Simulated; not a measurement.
Cm II, configuration [Rn] 5f7 7s2. Method: scalar-relativistic Kohn-Sham, PBE, spin-polarised, spherical densities, finite nucleus; open shells are filled with parallel spins first (spin-orbit coupling, left out, can overturn this in heavy ions); Fermi nuclear charge, rms radius 5.8153 fm; hard spherical wall at 2 bohr; computed with a radial shooting solver on a logarithmic mesh with Libxc functionals.

Radial electron density D(r) = 4 pi r^2 rho(r):

r (bohr)  D(r) (e/bohr)  spin D(r)
0.001009          27.99  -0.000171
0.001314          38.52  -0.000232
0.001697          51.56  -0.000305
0.00221           68.01  -0.000394
0.002877          86.98  -0.000491
0.003717          106.3  -0.000584
0.00484           124.6  -0.000670
0.006302          137.2  -0.000751
0.008206          140.6  -0.000879
0.0106            134.9   -0.00118
0.0138            125.3   -0.00190
0.01797           124.5   -0.00327
0.0234            142.9   -0.00519
0.03023           173.5   -0.00673
0.03937           191.3   -0.00621
0.05126           175.3   0.000512
0.06675           152.0     0.0318
0.08622           164.4      0.150
0.1123            185.9      0.501
0.1462            153.7       1.18
0.1888            116.9       1.86
0.2459            132.3       1.84
0.3202            122.9      0.726
0.4169            70.89    -0.0287
0.5386            48.39       1.76
0.7013            42.34       5.75
0.9132            32.59       8.24
1.189             23.62       6.99
1.536             15.11       3.02

D(r) has 4 maxima, at r = 0.00788, 0.0397, 0.111, 0.273 bohr, and minima at 0.0161, 0.0700, 0.195 bohr, inside which lie 1.82, 10.75, 30.11 electrons.

The run behind this took 0.29 s (wall time) on one thread (processor not recorded).
